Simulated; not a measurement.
Reactions of `CC#CO`.

Gas-phase electronic energies from the program, PBE0-D4/def2-TZVP geometries. CCSD(T)/CBS adds triple-zeta CCSD(T) − MP2 to the extrapolated MP2 energy (def2 sets, frozen cores). This one scheme is used for every species. DFT in def2-TZVPP. Triplets are unrestricted, without spin–orbit coupling. For Ge outer-core shells are correlated without core-valence functions, which leaves a few kJ/mol of doubt a bond. Scalar relativity is left out up to krypton. Each species was taken in one conformer, which may not be the lowest.

| reaction | PBE0-D4 (kJ/mol) | CCSD(T)/CBS(def2) (kJ/mol) |
| --- | --- | --- |
| `CC#CO` → `CC1=CO1` | 156 | 157 |
| `CC#CO` → `CC=C=O` | -131 | -120 |
| `CC#CO` → `C=C=CO` | -24 | -21 |
| `CC#CO` + H₂S → `CC#CS` + H₂O | -58 | -67 |
| `CC#CO` → `C#CO` + `[CH2]` (triplet) | 454 | 450 |
| `CC#CO` → `C#CCO` | 6 | -9 |
| `CC#CO` + `CC(=N)N` → `C/N=C(\C)N` + `C#CO` | 48 | 43 |
| `CC#CO` → `C#COC` | 62 | 56 |
| `CC#CO` + `[SH][GeH3]` → `CC#C[S][GeH3]` + H₂O | -65 | -75 |
| `CC#CO` + pyrrole → `Cn1cccc1` + `C#CO` | 38 | 32 |

Largest T1 diagnostic: 0.029, for `CC1=CO1`, so its coupled-cluster energy is less sure.

Wall-clock times of runs on species here (3 to 13 atoms): PBE0-D4/def2-TZVPP single point (17 runs), 0.2 to 3.8 s each; PBE0-D4/def2-TZVP vibrational analysis (14 runs), 0.8 s to 3.4 min each. They ran on 2 to 4 threads of various AMD EPYC, Arm Neoverse and Intel Xeon processors (where recorded). Some hosts were shared, so the times are rough. The program was a development build.
